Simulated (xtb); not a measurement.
xtb input (GFN1-xTB):

```bash
xtb mol.xyz --gfn 1 --sp --chrg 0 --uhf 1
```
mol.xyz:
```
15

C     -2.26527395     0.09155387     0.14621150
C     -1.20012732    -0.44631619    -0.82098213
C     -0.05768726     0.48772330    -1.00898531
C      1.34094812     0.10670598    -0.70215563
C      1.66492936    -0.12390581     0.76584856
O      0.88322831    -0.05755510     1.67563148
H     -1.83314336     0.25154399     1.13346028
H     -3.09704851    -0.61007991     0.23658830
H     -2.66589555     1.04312807    -0.20983385
H     -0.83480515    -1.41115927    -0.45897218
H     -1.68068302    -0.64524406    -1.78994711
H     -0.26979298     1.51383168    -1.28387099
H      1.62629174    -0.83637248    -1.19824822
H      2.06284369     0.84632450    -1.06662084
H      2.72967315    -0.38609880     0.95277063
```

Output:

```
           -------------------------------------------------
          |                Calculation Setup                |
           -------------------------------------------------

           -------------------------------------------------
          |                 G F N 1 - x T B                 |
           -------------------------------------------------

        Reference                      10.1021/acs.jctc.7b00118
      * Hamiltonian:
        H0-scaling (s, p, d)           1.850000    2.250000    2.000000
        zeta-weighting                 0.000000
      * Dispersion:
        s8                             2.400000
        a1                             0.630000
        a2                             5.000000
        s9                             0.000000
      * Repulsion:
        kExp                           1.500000
        rExp                           1.000000
      * Coulomb:
        alpha                          2.000000
        third order                    atomic
        anisotropic                    false
      * Halogen bond correction:
        rad-scale                      1.300000
        damping                        0.440000

          ...................................................
          :                      SETUP                      :
          :.................................................:
          :  # basis functions                  42          :
          :  # atomic orbitals                  42          :
          :  # shells                           30          :
          :  # electrons                        35          :
          :  # halogen bonds                     0          :
          :  max. iterations                   250          :
          :  Hamiltonian                  GFN1-xTB          :
          :  restarted?                      false          :
          :  GBSA solvation                  false          :
          :  PC potential                    false          :
          :  electronic temp.          300.0000000     K    :
          :  accuracy                    1.0000000          :
          :  -> integral cutoff          0.2500000E+02      :
          :  -> integral neglect         0.1000000E-07      :
          :  -> SCF convergence          0.1000000E-05 Eh   :
          :  -> wf. convergence          0.2000000E-04 e    :
          :  Broyden damping             0.4000000          :
          :  net charge                          0          :
          :  unpaired electrons                  1          :
          ...................................................

 iter      E             dE          RMSdq      gap      omega  full diag
   1    -20.1771158 -0.201771E+02  0.809E+00    2.70       0.0  T
   2    -20.2643302 -0.872144E-01  0.485E+00    1.51       1.0  T
   3    -20.2617276  0.260253E-02  0.151E+00    1.49       1.0  T
   4    -20.2695879 -0.786028E-02  0.185E-01    1.23       1.0  T
   5    -20.2699146 -0.326743E-03  0.460E-02    1.34       1.0  T
   6    -20.2699381 -0.234795E-04  0.106E-02    1.33       2.4  T
   7    -20.2699398 -0.170495E-05  0.234E-03    1.33      11.0  T
   8    -20.2699399 -0.522607E-07  0.208E-04    1.34     123.9  T
   9    -20.2699399 -0.131799E-09  0.858E-05    1.34     301.0  T
  10    -20.2699399 -0.748557E-11  0.116E-05    1.34    2222.6  T

   *** convergence criteria satisfied after 10 iterations ***

         #    Occupation            Energy/Eh            Energy/eV
      -------------------------------------------------------------
         1        2.0000           -0.7997180             -21.7614
       ...           ...                  ...                  ...
        12        2.0000           -0.5276388             -14.3578
        13        2.0000           -0.5086870             -13.8421
        14        2.0000           -0.4984504             -13.5635
        15        2.0000           -0.4788035             -13.0289
        16        2.0000           -0.4754203             -12.9368
        17        2.0000           -0.4546801             -12.3725
        18        1.0000           -0.3418197              -9.3014 (HOMO)
        19                         -0.2926801              -7.9642 (LUMO)
        20                         -0.1396149              -3.7991
        21                         -0.1179647              -3.2100
        22                         -0.1151884              -3.1344
        23                         -0.1132841              -3.0826
       ...                                ...                  ...
        42                          0.6828924              18.5824
      -------------------------------------------------------------
                  HL-Gap            0.0491395 Eh            1.3372 eV
             Fermi-level           -0.3577499 Eh           -9.7349 eV

 SCC (total)                   0 d,  0 h,  0 min,  0.011 sec
 SCC setup                      ...        0 min,  0.000 sec (  0.871%)
 Dispersion                     ...        0 min,  0.000 sec (  0.538%)
 classical contributions        ...        0 min,  0.000 sec (  0.270%)
 integral evaluation            ...        0 min,  0.003 sec ( 24.178%)
 iterations                     ...        0 min,  0.003 sec ( 24.241%)
 molecular gradient             ...        0 min,  0.006 sec ( 48.628%)
 printout                       ...        0 min,  0.000 sec (  1.155%)

         :::::::::::::::::::::::::::::::::::::::::::::::::::::
         ::                     SUMMARY                     ::
         :::::::::::::::::::::::::::::::::::::::::::::::::::::
         :: total energy             -20.031225328484 Eh    ::
         :: gradient norm              0.019487766919 Eh/a0 ::
         :: HOMO-LUMO gap              1.337155043052 eV    ::
         ::.................................................::
         :: SCC energy               -20.269939882006 Eh    ::
         :: -> electrostatic           0.046388830975 Eh    ::
         :: repulsion energy           0.243908930755 Eh    ::
         :: dispersion energy         -0.005194377233 Eh    ::
         :: halogen bond corr.         0.000000000000 Eh    ::
         :: add. restraining           0.000000000000 Eh    ::
         :: total charge               0.000000000000 e     ::
         :::::::::::::::::::::::::::::::::::::::::::::::::::::

           -------------------------------------------------
          |                Property Printout                |
           -------------------------------------------------

    * Orbital Energies and Occupations

         #    Occupation            Energy/Eh            Energy/eV
      -------------------------------------------------------------
         1        2.0000           -0.7997180             -21.7614
       ...           ...                  ...                  ...
         6        2.0000           -0.6091365             -16.5754
         7        2.0000           -0.6021654             -16.3858
         8        2.0000           -0.5906779             -16.0732
         9        2.0000           -0.5619562             -15.2916
        10        2.0000           -0.5550770             -15.1044
        11        2.0000           -0.5432395             -14.7823
        12        2.0000           -0.5276388             -14.3578
        13        2.0000           -0.5086870             -13.8421
        14        2.0000           -0.4984504             -13.5635
        15        2.0000           -0.4788035             -13.0289
        16        2.0000           -0.4754203             -12.9368
        17        2.0000           -0.4546801             -12.3725
        18        1.0000           -0.3418197              -9.3014 (HOMO)
        19                         -0.2926801              -7.9642 (LUMO)
        20                         -0.1396149              -3.7991
        21                         -0.1179647              -3.2100
        22                         -0.1151884              -3.1344
        23                         -0.1132841              -3.0826
        24                         -0.0947766              -2.5790
        25                         -0.0770530              -2.0967
        26                         -0.0618228              -1.6823
        27                         -0.0472792              -1.2865
        28                         -0.0367299              -0.9995
        29                          0.0844834               2.2989
       ...                                ...                  ...
        42                          0.6828924              18.5824
      -------------------------------------------------------------
                  HL-Gap            0.0491395 Eh            1.3372 eV
             Fermi-level           -0.3577499 Eh           -9.7349 eV

  Mulliken/CM5 charges         n(s)   n(p)   n(d)
     1C    -0.07751 -0.22779   1.009  3.068  0.000
     2C    -0.02226 -0.12948   1.022  3.001  0.000
     3C    -0.07283 -0.13682   1.074  2.999  0.000
     4C    -0.06910 -0.16781   1.037  3.032  0.000
     5C     0.39598  0.37953   1.055  2.549  0.000
     6O    -0.46111 -0.51846   1.726  4.735  0.000
     7H     0.04313  0.09699   0.957  0.000  0.000
     8H     0.02787  0.07885   0.972  0.000  0.000
     9H     0.02563  0.07721   0.974  0.000  0.000
    10H     0.02771  0.08443   0.972  0.000  0.000
    11H     0.03111  0.08513   0.969  0.000  0.000
    12H     0.03166  0.08725   0.968  0.000  0.000
    13H     0.05438  0.10962   0.946  0.000  0.000
    14H     0.04912  0.10441   0.951  0.000  0.000
    15H     0.01621  0.07694   0.984  0.000  0.000

Wiberg/Mayer (AO) data.
largest (>0.10) Wiberg bond orders for each atom

 ---------------------------------------------------------------------------
     #   Z sym  total        # sym  WBO       # sym  WBO       # sym  WBO
 ---------------------------------------------------------------------------
     1   6 C    3.994 --     9 H    0.988     8 H    0.987     7 H    0.986
                             2 C    0.983
     2   6 C    3.998 --     3 C    1.073     1 C    0.983    10 H    0.978
                            11 H    0.947
     3   6 C    3.306 --     2 C    1.073     4 C    1.068    12 H    0.979
     4   6 C    3.994 --     3 C    1.068     5 C    0.959    14 H    0.951
                            13 H    0.929
     5   6 C    3.843 --     6 O    1.861     4 C    0.959    15 H    0.939
     6   8 O    2.032 --     5 C    1.861
     7   1 H    1.014 --     1 C    0.986
     8   1 H    1.005 --     1 C    0.987
     9   1 H    1.006 --     1 C    0.988
    10   1 H    1.006 --     2 C    0.978
    11   1 H    1.011 --     2 C    0.947
    12   1 H    1.001 --     3 C    0.979
    13   1 H    1.008 --     4 C    0.929
    14   1 H    1.007 --     4 C    0.951
    15   1 H    1.011 --     5 C    0.939
 ---------------------------------------------------------------------------

Topologies differ in total number of bonds
Writing topology from bond orders to xtbtopo.mol

 dipole moment from electron density (au)
     X       Y       Z
   0.7945  -0.1779  -1.1292  total (Debye):    3.538

           -------------------------------------------------
          | TOTAL ENERGY              -20.031225328484 Eh   |
          | GRADIENT NORM               0.019487766919 Eh/α |
          | HOMO-LUMO GAP               1.337155043052 eV   |
           -------------------------------------------------

------------------------------------------------------------------------
------------------------------------------------------------------------
 total:
 SCF:
Note: The following floating-point exceptions are signalling: IEEE_DENORMAL
normal termination of xtb
```
